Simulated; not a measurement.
The same substitution along the group B, Al, Ga, In.

Calculated with an electronic-structure code (gas phase, PBE0-D4/def2-TZVP geometries, no zero-point term in ΔE). CCSD(T)/CBS is the MP2 limit (def2-TZVPP, def2-QZVPP) plus CCSD(T) − MP2 in def2-TZVPP, frozen cores. Functionals use def2-TZVPP. Elements past krypton have def2 core potentials. For Ga, In, Se outer-core shells are correlated without core-valence functions, which leaves a few kJ/mol of doubt a bond. Scalar relativity is left out up to krypton. Each species was taken in one conformer, which may not be the lowest.

```
                                                  reaction  CCSD(T)/def2-SVP (eV)  ωB97X-V (eV)  HF/CBS(def2) (eV)
          `B[Se]C` + `[SiH3]SCS` → `CSCS[SiH3]` + `B[SeH]`                  -0.07         -0.04               0.00
`C[Se][AlH2]` + `[SiH3]SCS` → `CSCS[SiH3]` + `[AlH2][SeH]`                  -0.19         -0.17              -0.11
`C[Se][GaH2]` + `[SiH3]SCS` → `CSCS[SiH3]` + `[GaH2][SeH]`                  -0.18         -0.15              -0.11
`C[Se][InH2]` + `[SiH3]SCS` → `CSCS[SiH3]` + `[SeH][InH2]`                  -0.22         -0.19              -0.15
```

**Question.** Give the CCSD(T)/CBS values in the same order. (Best estimate.)

**Answer.** Computed: -0.03, -0.16, -0.13, -0.16 eV.

Largest T1 diagnostic: 0.013, for `B[SeH]`.

Wall times of runs on species here (5 to 13 atoms): PBE0-D4/def2-TZVPP single point (10 runs), 1.2 to 14 s each; PBE0-D4/def2-TZVP vibrational analysis (10 runs), 31 s to 7.5 min each. They ran on 2 to 4 threads of AMD EPYC or Arm Neoverse V1 (where recorded). Some hosts were shared, and the program was a development build.
